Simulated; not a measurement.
A nudged elastic band was laid between two geometries of Cl2F2Ti + H2 (7 atoms, charge 0, multiplicity 1).

Computed with an electronic-structure code, RKS B3LYP-D4/def2-SVP.

```yaml
movable_images: 7
climbing_image: yes
spring: 5.0 eV/Å²
optimiser: quadratic models (default)
start_path: through a guess of the saddle point
force_threshold: 0.03 eV/Å
iteration_limit: 60
end_points: relaxed
```

Image 0:

```xyz
7
Properties=species:S:1:pos:R:3
Ti -0.170 -0.290 -0.158
F -0.154 -0.300 1.572
Cl 1.869 -0.355 -0.919
Cl -1.198 1.490 -0.878
F -1.021 -1.694 -0.694
H 1.529 2.394 1.394
H 1.225 1.943 1.924
```

Image 8:

```xyz
7
Properties=species:S:1:pos:R:3
Ti 0.332 0.219 -0.187
F -0.526 0.763 1.896
Cl 1.813 -0.068 -1.751
Cl -1.185 1.577 -0.992
F -0.147 -1.375 0.295
H 1.495 0.943 0.814
H 0.297 1.130 2.165
```

Problem. What changes between the two ends?

Solution. Bonds broken: H6–H7. Bonds formed: Ti1–H6, F2–H7. Cl2F2Ti + H2 becomes Cl2F2H2Ti.

Problem. What energy profile does the band end with?

Solution. The forces met the threshold. The highest image is number 6 of 0 to 8, 1.88 eV above the first end and 0.13 eV above the last; the last end lies 1.75 eV above the first. A vibrational analysis at the climbing image gives one clearly imaginary mode, 653i cm⁻¹: a first-order saddle point. The orbitals stay closed-shell, which can raise the energy where a bond breaks towards radicals; this wasn't checked here.

```csv
image,path coordinate (Å),energy (eV),H6–H7 (Å),Ti1–H6 (Å),F2–H7 (Å)
0,0.00,0.00,0.76,3.54,2.66
1,0.68,0.00,0.76,3.69,2.66
2,1.36,0.01,0.76,3.63,2.70
3,2.03,0.08,0.76,3.23,2.32
4,2.71,0.38,0.76,2.66,2.06
5,3.39,0.87,0.78,2.12,1.73
6,4.07,1.88,1.10,1.81,1.09
7,4.44,1.77,1.45,1.73,0.97
8,4.82,1.75,1.82,1.70,0.94
```

Problem. What is the geometry of the highest image?

Solution. 
```xyz
7
Properties=species:S:1:pos:R:3:forces:R:3
Ti 0.195 0.264 -0.059 0.00 0.00 0.00
F -0.467 0.695 1.870 0.00 0.00 0.00
Cl 1.866 0.134 -1.458 0.00 0.00 0.00
Cl -1.231 1.595 -1.024 0.00 0.00 0.00
F -0.326 -1.373 0.092 0.00 0.00 0.00
H 1.449 0.938 1.064 0.00 0.00 0.00
H 0.592 0.936 1.756 0.00 0.00 0.00
```

Problem. What are the harmonic wavenumbers there?

Solution. 653i, 110, 139, 152, 197, 210, 300, 423, 482, 664, 820, 1078, 1145, 1621, 1942 cm⁻¹.

Time of the run: 7.8 min on 2 threads of Arm Neoverse V1, on a shared host, peak memory 0.27 GiB.
